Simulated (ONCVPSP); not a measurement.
# radium, ONCV: configuration errors across variants

```json
{"Element": "radium", "Generator": "ONCVPSP 4.0.1", "Type": "optimised norm-conserving Vanderbilt (ONCV)", "Functional": "PBE", "Relativity": "scalar-relativistic", "Frozen core": "[Xe] 4f14 5d10", "Valence charge": "10", "Reference configuration": "6s2 6p6 (charge +2)", "Partial waves": "6s: rc 2.25 bohr, ncon 4, nbas 8, qcut 4 1/bohr, 2 projectors, debl 3.8 Ha; 6p: rc 2.25 bohr, ncon 4, nbas 7, qcut 2.9 1/bohr, 2 projectors, debl 2.7 Ha; d scattering state at 0.13 Ha: rc 1.90 bohr, ncon 4, nbas 8, qcut 5.1 1/bohr, 3 projectors, debl 0.9 Ha", "Local potential": "polynomial inside 1.75 bohr (lpopt 5, dvloc0 4 Ha)", "Core correction": "Teter function, fcfact 2.5, rcfact 1.05"}
```

In the d channel the program set the typed energies aside and used 0.050, 0.950, 1.850 Ha.

All-electron excitation energies from the reference (eV): (1) 6s2 6p6 7s2 -15.593; (2) 6s2 6p6 7s1 -10.147; (3) 6s2 6p6 7s1.5 -13.423.

3 further variants failed, have other tests or too few solved ones, and are left out.

A true bound ghost makes a file unfit for plane-wave use even where its test errors are small: the radial tests pick states by their node count and pass the ghost by.

Errors AE − PS in meV (a dash: test not solved or not reliable):

| change | (1) | (2) | (3) | bound ghosts | GHOST(+) flags above zero |
| --- | --- | --- | --- | --- | --- |
| base | +21 | +14 | +18 | d | s |
| d: rc 1.88 | +21 | +14 | +18 | d | s |
| d: rc 2.1 | +21 | +14 | +18 | d | s, d |
| d: rc 2.18 | +21 | +14 | +18 | d | s, d |
| d: rc 2.56 | +21 | +14 | +18 | none | s, d |
| d: rc 2.74 | +21 | +14 | +18 | none | s |

(1) Give the same row for: d: rc 2.42.

Answers

(1) +21, +14, +18; bound ghosts: d; GHOST(+) flags above zero: s.

Timing: 7 timed runs behind this needed 4.7 to 5.1 s of wall time each (median 4.9 s), on one thread (processor not recorded).
